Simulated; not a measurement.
Species: Mt. Configuration: [Rn] 5f14 6d7 7s2 (a chosen configuration; the ground configuration is not known). Method: non-relativistic Kohn-Sham, LDA (Slater exchange, Perdew-Wang correlation), spin-polarised, spherical densities, point nucleus; open shells are filled with parallel spins first (spin-orbit coupling, left out, can overturn this in heavy ions); relativity is left out, which matters for an element this heavy; computed with a radial shooting solver on a logarithmic mesh with Libxc functionals.

Unscreened Slater integrals over Kohn-Sham orbitals (eV). They are taken over the spin-up orbitals. Empty in this configuration: 7p.

\begin{tabular}{lr}
integral & value \\ \hline
F0(7s,7s) & 7.0600 \\
F0(7s,6d) & 8.5262 \\
G2(7s,6d) & 1.5880 \\
F0(7s,6p) & 8.8570 \\
G1(7s,6p) & 0.49926 \\
F0(7s,7p) & 5.9414 \\
G1(7s,7p) & 3.6673 \\
F0(6d,6d) & 13.309 \\
F2(6d,6d) & 7.0135 \\
F4(6d,6d) & 4.6714 \\
F0(6d,6p) & 15.102 \\
F2(6d,6p) & 7.6351 \\
G1(6d,6p) & 9.1351 \\
G3(6d,6p) & 5.7112 \\
F0(6d,7p) & 6.6477 \\
F2(6d,7p) & 1.8534 \\
G1(6d,7p) & 0.75286 \\
G3(6d,7p) & 0.59842 \\
F0(6p,6p) & 18.003 \\
F2(6p,6p) & 9.8809 \\
F0(6p,7p) & 6.7993 \\
F2(6p,7p) & 1.2783 \\
G0(6p,7p) & 0.18144 \\
G2(6p,7p) & 0.25018 \\
F0(7p,7p) & 5.2526 \\
F2(7p,7p) & 2.7696 \\
\end{tabular}

Derived for the open shells (J is the average intra-shell exchange parameter used in DFT+U). 6d: Racah B = F2/49 - 5 F4/441 = 0.09017 eV, C = 35 F4/441 = 0.3707 eV, C/B = 4.11, F4/F2 = 0.666, J = (F2 + F4)/14 = 0.8346 eV.

Time and hardware: the calculation behind this took 0.4 s (wall time) on one thread (processor not recorded).
